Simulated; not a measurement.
Species: Tb III. Configuration: [Xe] 4f9. All-electron calculation, Dirac Kohn-Sham, LDA (Slater exchange, VWN5 correlation), spin-unpolarised, spherical densities, finite nucleus; open shells fill j = l - 1/2 first; Fermi nuclear charge, rms radius 5.06 fm. Program: a radial shooting solver on a logarithmic mesh with Libxc functionals.

Normalised radial functions P(r) = r R(r) (large component), r in bohr:

r           5s1/2    6s1/2
0.002575   0.0910   0.0344
0.003489   0.1109   0.0419
0.004729   0.1315   0.0498
0.006409   0.1499   0.0567
0.008686   0.1607   0.0608
0.01177    0.1560   0.0590
0.01595    0.1256   0.0475
0.02162    0.0600   0.0227
0.02907   -0.0392  -0.0149
0.0394    -0.1590  -0.0602
0.05339   -0.2471  -0.0934
0.07236   -0.2273  -0.0858
0.09807   -0.0475  -0.0175
0.1329     0.2278   0.0866
0.1801     0.3718   0.1401
0.2441     0.1539   0.0556
0.3282    -0.3108  -0.1205
0.4448    -0.5451  -0.2012
0.6029    -0.1476  -0.0346
0.817      0.5884   0.2408
1.107      1.0126   0.3209
1.501      0.8732   0.0685
2.034      0.4636  -0.3500
2.756      0.1499  -0.6231
3.706      0.0281  -0.5752
5.022      0.0024  -0.3185
6.807      0.0001  -0.1008
9.225      0.0000  -0.0160

5s1/2: eigenvalue -61.526 eV, 4 radial nodes at r = 0.0261, 0.104, 0.271, 0.642 bohr, <r> = 1.33 bohr, 90 % of the charge inside 1.92 bohr. 6s1/2 (empty): eigenvalue -14.324 eV, 5 radial nodes at r = 0.0261, 0.103, 0.269, 0.626, 1.58 bohr, <r> = 3.38 bohr, 90 % of the charge inside 4.85 bohr.

Time and hardware: the run behind this took 0.22 s of wall time on one thread (processor not recorded).
